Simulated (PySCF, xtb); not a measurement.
(3E)-2-fluoropenta-1,3-diene (C₅H₇F), SMILES C=C(F)/C=C/C.

GFN2-xTB run with xtb at its own geometry gives an orbital gap of 3.66 eV and a dipole moment of 2.22 D.

Coordinates come from a PBE0-D3(BJ)/def2-SVP optimisation. Other conformers were not sampled.

Task: What does PBE/def2-TZVP (PySCF) give? (An estimate is asked for; the answer gives what the named calculation found.)

Result: gap 3.86 eV (levels -5.61 and -1.75 eV), dipole 1.50 D.
